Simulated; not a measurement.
Consider the cleavage of the Si–Si bond: `FC(F)[SiH2][SiH3]` + `C[SiH](N)[AlH2]` → `C[SiH]([AlH2])N[SiH3]` + `FC(F)[SiH3]`.

Program: an electronic-structure code. Geometries: PBE0-D4/def2-TZVP. ΔE: electronic, gas phase. CBS: MP2 limit from def2 TZ/QZ plus the TZ coupled-cluster correction, frozen cores. DFT in def2-TZVPP. B3LYP here is the variant with VWN-RPA as its local correlation; programs differ in this. One conformer a species, not always the lowest. Close contacts that the SMILES don't draw, and that count in the energies: H···Al 2.00 Å in `C[SiH]([AlH2])N[SiH3]`.

```tsv
level	ΔE (kJ/mol)
r2SCAN-D4	-67.9
B3LYP-D4	-67.1
B2PLYP	-67.4
r2SCAN	-66.7
```

(1) What does CCSD(T)/CBS give? (An estimate is asked.)

Largest T1 diagnostic among the species: 0.013.

Results:

(1) The calculation gave: -70.8 kJ/mol. The listed levels differ from it by 2.9, 3.7, 3.4, 4.1 kJ/mol.

In def2-TZVPP, CCSD(T) changes the Hartree–Fock value by −3.2 kJ/mol (the triples alone add −1.1 kJ/mol) and MP2 changes it by −11.2 kJ/mol. From PBE to PBE0 (25 % exact exchange), in def2-TZVPP and without D4, ΔE moves by −5.7 kJ/mol.

CCSD(T)/CBS has its own doubt, a few kJ/mol and more with outer-core shells, so smaller differences from it don't rank the levels.

Wall times of runs on species here: CCSD(T)/def2-TZVPP single point (4 runs), 5.5 s to 2.9 min each. They ran on 2 to 4 threads of various AMD EPYC and Arm Neoverse processors, plus one NVIDIA H100 GPU for one of the runs. Shared hosts and GPUs; development build.
